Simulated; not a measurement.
All-electron atom: Sm3+ in [Xe] 4f3 6p2 (not the ground configuration). Calculated with a radial shooting solver on a logarithmic mesh with Libxc functionals: scalar-relativistic Kohn-Sham, PBEsol, spin-polarised, spherical densities, finite nucleus; open shells are filled with parallel spins first (spin-orbit coupling, left out, can overturn this in heavy ions); Fermi nuclear charge, rms radius 5.0819 fm.

Radial electron density D(r) = 4 pi r^2 rho(r):

```
   r/bohr * D(r) (the largest magnitude, 109, reaches the edge; | marks zero)
 0.001097 | *
 0.001266 |  *
 0.001474 |  *
 0.001716 |   *
 0.001998 |     *
 0.002308 |      *
 0.002687 |        *
 0.003128 |          *
 0.003641 |            *
 0.004205 |               *
 0.004895 |                  *
 0.005699 |                      *
 0.006634 |                          *
 0.007662 |                             *
  0.00892 |                                 *
  0.01038 |                                    *
  0.01209 |                                       *
  0.01396 |                                        *
  0.01625 |                                         *
  0.01892 |                                        *
  0.02203 |                                      *
  0.02564 |                                     *
  0.02961 |                                    *
  0.03448 |                                    *
  0.04014 |                                       *
  0.04672 |                                            *
  0.05396 |                                                 *
  0.06282 |                                                     *
  0.07313 |                                                      *
  0.08514 |                                                   *
  0.09832 |                                              *
   0.1145 |                                         *
   0.1333 |                                        *
   0.1551 |                                           *
   0.1792 |                                               *
   0.2086 |                                               *
   0.2428 |                                         *
   0.2827 |                               *
   0.3264 |                      *
     0.38 |                  *
   0.4424 |                   *
    0.515 |                     *
   0.5996 |                    *
   0.6925 |                *
   0.8061 |           *
   0.9385 |       *
    1.093 |     *
    1.262 |    *
    1.469 |   *
     1.71 |  *
    1.991 |*
    2.299 |*
    2.676 |*
    3.116 |*
    3.627 *
    4.189 *
    4.877 *
    5.677 *
    6.609 *
    7.633 *
    8.886 *
```

D(r) has 4 maxima, at r = 0.0157, 0.0703, 0.196, 0.532 bohr, and minima at 0.0303, 0.129, 0.389 bohr, inside which lie 1.95, 11.16, 29.13 electrons.

Cost: the run behind this took 0.24 s (wall time) on one thread (processor not recorded).
